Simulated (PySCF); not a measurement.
Badger's rule along the second period: bonds to At

r²SCAN in PySCF with def2-SVPD on every atom (core potentials on At), for the lowest determinant that a PBE0 search found; no spin–orbit coupling. Badger's rule says that Re = d + c·k^(−1/3) for bonds between atoms of fixed rows.

```tsv
molecule	state (unpaired electrons)	Re (Å)	k (mdyn/Å)
AtO	doublet (π ↑)	2.032	3.26
AtF	singlet (closed shell)	2.053	?
AtN	triplet (π ↑↑)	2.115	?
AtC	doublet (π ↑)	2.161	?
BAt	singlet (closed shell)	2.247	?
BeAt	doublet (σ ↑)	2.309	?
LiAt	singlet (closed shell)	2.500	0.825
```

Q: Fix c and d from AtO and LiAt.

A: c = (2.5 − 2.032)/(0.825^(−1/3) − 3.26^(−1/3)) = 1.194, d = 2.032 − c·3.26^(−1/3) = 1.226 Å.

Q: Predict k of the others and set the computed values beside them.

A: 

```csv
molecule,k by the rule,k computed,difference (%)
AtF,3.02,3.33,-9
AtN,2.43,2.42,1
AtC,2.09,2.24,-7
BAt,1.60,1.76,-9
BeAt,1.34,1.53,-12
```

The rule misses by 8 % on average, well for two fitted constants.

Spin–orbit coupling is left out, which matters for elements this heavy, above all for dissociation energies. States were picked by a PBE0 search and need not be the measured ground states.
